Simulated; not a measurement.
Species: Pm. Configuration: [Xe] 4f5 6s2.

Method: scalar-relativistic Kohn-Sham, r2SCAN, spin-polarised, spherical densities, finite nucleus; open shells are filled with parallel spins first (spin-orbit coupling, left out, can overturn this in heavy ions); meta-GGA in the generalised Kohn-Sham scheme; Fermi nuclear charge, rms radius 4.962 fm; computed with a radial shooting solver on a logarithmic mesh with Libxc functionals.

Energy parts (eV):
part                      energy
total                 -272692.18
kinetic                290837.96
electron-nucleus      -663045.39
Hartree                105756.19
exchange-correlation    -6240.93

Orbitals (lengths in bohr, moments of r in powers of bohr; r(max) is where P^2 peaks; r(90%) holds 90 % of the orbital's charge):
orbital  occ.  eigenvalue (eV)      <r^4>  r(90%)   r(max)
1s up       1        -45088.35  1.419e-06  0.0419  0.01479
1s down     1        -45088.34  1.419e-06  0.0419  0.01479
2s up       1        -7350.579  0.0002297   0.153  0.08376
2s down     1        -7350.604  0.0002297   0.153  0.08376
2p up       3        -6560.927  0.0001700   0.142  0.06762
2p down     3        -6560.938  0.0001699   0.142  0.06762
3s up       1        -1610.735   0.009051   0.382   0.2383
3s down     1        -1608.936   0.009022   0.381   0.2382
3p up       3        -1361.418   0.009487   0.387   0.2336
3p down     3        -1359.613   0.009450   0.387   0.2335
3d up       5        -1019.657   0.007744   0.369   0.1921
3d down     5        -1018.241   0.007699   0.368   0.1920
4s up       1        -325.3311     0.2295   0.852   0.5524
4s down     1        -320.4754     0.2290   0.851   0.5520
4p up       3        -243.1462     0.3014   0.913   0.5764
4p down     3        -238.2061     0.3010   0.912   0.5758
4d up       5        -126.6483     0.4963    1.04   0.6032
4d down     5        -121.5911     0.5011    1.04   0.6024
4f up       5          -3.3096      7.999    1.81   0.6365
5s up       1         -44.1660      7.967    2.07    1.287
5s down     1         -41.4428      8.737    2.12    1.304
5p up       3         -24.2249      16.00    2.46    1.456
5p down     3         -22.2484      18.01    2.53    1.482
6s up       1          -3.7252      712.7    6.40    3.740
6s down     1          -3.4206      896.9    6.77    3.917

The highest occupied level is 4f up at -3.310 eV. Summed over all electrons, <r^2> = 87.65 bohr^2, which gives a Langevin (diamagnetic) susceptibility term of -69.4 x 10^-6 cm^3/mol. The spin density at the nucleus is 6.92 e/bohr^3 (1s 0.03, 2s -0.15, 3s -9.63, 4s -0.66, 5s 14.73, 6s 2.60).

Cost: the calculation behind this needed 0.59 s of wall time on one thread (processor not recorded).
